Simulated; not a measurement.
A set of 12 reactions (ligand exchange), with CCSD(T)/CBS values in kJ/mol:

| reaction | ΔE |
| --- | --- |
| `C=C(S)[SiH2]Cl` + `N[SiH2][SiH3]` → `[SiH3][SiH2]N[SiH2]Cl` + `C=CS` | -67.9 |
| `C=[CH][Al]([CH3])[SiH3]` + `OB(O)Br` → `OB(Br)O[SiH3]` + `C=[CH][AlH][CH3]` | -82.6 |
| `F[SiH2]O[SiH2][SiH3]` + `B[SeH]` → `B[Se][SiH2][SiH3]` + `O[SiH2]F` | 35.1 |
| `CC(C)[SiH2]Cl` + `NC[SiH3]` → `[SiH3]CN[SiH2]Cl` + `CCC` | -69.6 |
| `[GaH2][SnH3]` + `[AlH2][SH]` → `[AlH2][S][SnH3]` + `[GaH3]` | -11.6 |
| `[OH][Ge]([OH])([SiH3])[GeH3]` + H₂Te → `[GeH3][TeH]` + `[OH][GeH]([OH])[SiH3]` | -31.8 |
| `[F][Mg][O][SiH3]` + `CO[Si](O)(O)O` → `CO[Si](O)(O)O[SiH3]` + `[OH][Mg][F]` | 10.3 |
| `C[O][InH2]` + `B[SiH](F)S` → `B[SiH](F)[S][InH2]` + CH₃OH | -107.4 |
| `B[SiH2][SiH3]` + `O[SiH2]F` → `B[SiH2]O[SiH2]F` + SiH₄ | -90.9 |
| `[SiH3][SbH][Cl]` + `BOCO` → `BOCO[SiH3]` + `[Cl][SbH2]` | -46.0 |
| `B/C(C)=C(/B)Cl` + `Cl[SiH2][SeH]` → `B[Se][SiH2]Cl` + `B/C(C)=C/Cl` | -85.7 |
| `NC(=O)[SiH2]F` + `CN[SiH](O)O` → `CN([SiH2]F)[SiH](O)O` + `NC=O` | -85.3 |

Computed with an electronic-structure code on PBE0-D4/def2-TZVP structures; ΔE is electronic, products minus reactants. CCSD(T)/CBS adds triple-zeta CCSD(T) − MP2 to the extrapolated MP2 energy (def2 sets, frozen cores). This one scheme is used for every species. Double bonds are as drawn, so ΔE can hold a change between cis and trans. DFT in def2-TZVPP. B3LYP here is the variant with VWN-RPA as its local correlation; programs differ in this. def2 core potentials past Kr. For Br, Ga, Ge, In, Mg, Sb, Se, Sn, Te outer-core shells are correlated without core-valence functions, which leaves a few kJ/mol of doubt a bond. Scalar relativity is left out up to krypton. One conformer a species, not always the lowest. Close contacts that the SMILES don't draw, and that count in the energies: S···B 2.08 Å in `B[SiH](F)S`; S···B 2.09 Å in `B[SiH](F)[S][InH2]`; Cl···B 2.23 Å in `B/C(C)=C(/B)Cl`.

Q: Give the mean, mean absolute and largest difference (level minus CCSD(T)/CBS, kJ/mol) for: PBE-D4, r2SCAN-D4, PBE0-D4, B3LYP-D4, ωB97X-V, ωB97M-V, r2SCAN, PBE0, HF/def2-TZVPP, CCSD(T)/def2-TZVPP, HF/def2-QZVPP, MP2/def2-QZVPP, SCS-MP2/def2-QZVPP, CCSD/CBS(def2). (Estimate.)

A: the program gave:
| level | mean | mean absolute | largest |
| --- | --- | --- | --- |
| PBE-D4 | 10.5 | 12.5 | 28.5 |
| r2SCAN-D4 | 3.8 | 4.0 | 12.0 |
| PBE0-D4 | 6.0 | 7.5 | 19.5 |
| B3LYP-D4 | 2.8 | 5.5 | 23.1 |
| ωB97X-V | 1.9 | 3.6 | 15.1 |
| ωB97M-V | 1.1 | 3.7 | 11.9 |
| r2SCAN | 4.1 | 4.4 | 12.5 |
| PBE0 | 7.1 | 8.4 | 20.3 |
| HF/def2-TZVPP | -6.9 | 14.5 | -31.6 |
| CCSD(T)/def2-TZVPP | 0.7 | 2.4 | -6.1 |
| HF/def2-QZVPP | -7.6 | 15.7 | -34.2 |
| MP2/def2-QZVPP | -3.7 | 4.0 | -9.1 |
| SCS-MP2/def2-QZVPP | -4.0 | 5.5 | -13.2 |
| CCSD/CBS(def2) | -0.8 | 2.1 | -4.7 |

The largest T1 diagnostic in the set is 0.017, for `C[O][InH2]` (customary mark 0.02).

CCSD(T)/CBS is a level of theory with its own doubt, and the functionals carry their triple-zeta basis error, so these figures describe this set and don't rank the functionals.

Wall-clock times of runs on species here (3 to 15 atoms): PBE-D4/def2-TZVPP single point (47 runs), 0.3 to 9.5 s each on 2 to 4 threads, plus one NVIDIA H100 GPU for 3 of the runs; B3LYP-D4/def2-TZVPP single point (47 runs), 0.35 to 12 s each on 2 to 4 threads, plus one NVIDIA H100 GPU for 3 of the runs; wB97X-V/def2-TZVPP single point (47 runs), 0.75 to 15 s each on 2 to 4 threads, plus one NVIDIA H100 GPU for 3 of the runs; MP2/def2-QZVPP single point (36 runs), 4.2 to 50 s each on 2 to 4 threads, plus one NVIDIA H100 GPU for 4 of the runs; CCSD(T)/def2-QZVPP single point (10 runs), 3 s to 5.6 min each on 2 to 4 threads, plus one NVIDIA H100 GPU for one of the runs; PBE0-D4/def2-TZVP vibrational analysis (34 runs), 1.5 s to 6.3 min each on 2 to 4 threads, plus one NVIDIA H100 GPU for one of the runs. They ran on various AMD EPYC, Arm Neoverse and Intel Xeon processors (where recorded). Some hosts and some GPUs were shared, and the program was a development build.
